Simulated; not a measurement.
A made-up structure of C2H2AlO, doublet:

O1  (1.901, -1.014, 0.486)
C2  (0.725, -0.552, 0.208)
C3  (-0.403, -0.171, -0.049)
Al4  (-2.201, 0.253, -0.435)
H5  (-3.094, -0.873, 0.058)
H6  (-2.575, 1.783, -0.715)
(Å)

It is relaxed with PBE-D4/def2-SVP and then PBE0-D4/def2-TZVP. Atoms count as bonded within 1.22 times the sum of their covalent radii (H–H: 0.88 Å). The end point is not checked to be a true minimum.

(1) Does its bonding change? (A judgement: the text doesn't fix the answer.)

Answers

(1) The calculation gives: No: no bond forms or breaks.

Where it ends: The first stage lowers the energy by 0.74 eV in 6 steps. It ends as C₂H₂AlO ([O][C][C][AlH2]):
O1  (1.924, -0.892, 0.409)
C2  (0.814, -0.580, 0.221)
C3  (-0.408, -0.237, 0.013)
Al4  (-2.193, 0.252, -0.286)
H5  (-3.304, -0.843, -0.036)
H6  (-2.479, 1.728, -0.769)
(Å)

Labels in which every atom is bracketed show which atoms are joined, not bond orders.

For scale, one of the runs: PBE0-D4/def2-TZVP relaxation, 142 basis functions, launched by `dft run in.yaml --threads 2 --pin off --events-out ev --progress --plain --max-ram 4352MiB`. Hardware: 2 CPU threads of an Arm Neoverse V2, shared host. Wall time about 43 s.
